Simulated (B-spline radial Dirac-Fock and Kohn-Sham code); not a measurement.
Binding energies of Fm⁶⁵⁺

System: the Fm⁶⁵⁺ ion, configuration 1s2 2s2 2p6 3s2 3p6 3d10 4s2 4p5; nuclear rms radius 5.8852 fm (A = 257).

These are calculated numbers from a radial B-spline solver; the model is ΔSCF Dirac-Fock with Breit, self-energy and vacuum polarisation, finite nucleus, configuration average. Correlation energy is missing from these numbers. Energies are counted from the vacuum level. Subshells whose hole state is unreliable or did not converge are left out.

All terms are in eV, carry their sign (relaxation lowers the binding energy) and add up to the binding energy; ⟨r⟩ is the mean radius of the orbital in the initial state.

```
subshell  −ε (Koopmans)  relaxation    Breit  self-energy  vacuum polarisation  binding energy  ⟨r⟩ (bohr)
      1s       147124.1      -68.99  -648.57      -483.96               137.65        146060.2       0.012
      2s        31860.5      -26.04   -86.04       -84.38                23.51         31687.6       0.049
   2p1/2        30936.0      -31.92  -140.36       -11.37                 3.78         30756.1       0.040
      3s        11167.9       -5.70   -19.56       -20.50                 5.76         11127.9       0.127
   3p1/2        10757.3       -6.75   -31.43        -3.38                 1.04         10716.8       0.119
   3d3/2         8698.9       -6.91   -13.95         1.10                -0.24          8678.9       0.118
   3d5/2         8419.7       -6.19    -9.59         0.42                -0.22          8404.1       0.124
      4s         5362.4       -0.72    -6.66        -6.90                 1.95          5350.1       0.255
      4p         4841.5       -0.71    -6.79        -0.93                 0.07          4833.2       0.277
```

For the deepest level, K (1s), the Breit terms make up -0.444 % of the binding energy, QED -0.237 % and orbital relaxation -0.047 %.

Spin-orbit splittings: 3d 274.7 eV.

Going to the tabulated ground configuration of the next ion removes an electron from N2,3 (4p), computed at 4833.2 eV. NIST lists 4670 ± 30 eV as the ionisation energy of this species (theoretical), -163.18 eV from the computed value. Where a p, d or f shell is open in either ion the computed value averages over both j values and all terms, while the table refers to the lowest levels; that difference holds spin-orbit splitting (largest in heavy or highly charged ions), term energies where several electrons share open shells, and correlation, and it can reach 10 % or more.
